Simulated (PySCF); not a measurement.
# How methods differ on the ionisation energy of Np²⁺

Np²⁺ [Rn] 5f5 (high-spin determinant) → Np³⁺ [Rn] 5f4 (high-spin determinant), as a difference of total energies. All numbers are calculated (PySCF 2.14, the spin-free X2C one-electron Hamiltonian (Gaussian nucleus), in cc-pVDZ-X2C (9s8p6d4f1g, 100 functions)). Correlated levels: valence: [Xe] 4f14 5d10 frozen. The calculations carry no spin-orbit coupling.

```csv
method,ionisation energy (eV)
UHF,18.069
MP2 (valence),19.801
SCS-MP2 (valence),19.228
CCSD (valence),19.517
CCSD(T) (valence),19.593
```

Question: How much does correlation contribute at CCSD(T) (valence)?

Answer: 19.593 − (18.069) = 1.524 eV, measured against UHF.

A first-order spin-orbit estimate (lowest level to lowest level, LS coupling) adds -0.236 eV.

Errors of the correlated levels include the incompleteness of this basis and the frozen core.

One determinant can mix LS terms or lose the atom's symmetry, so its energy needn't be that of a pure term.

For comparison: 19.7 ± 0.4 eV (semi-empirical (NIST evaluation); NIST Atomic Spectra Database, ionization energies).
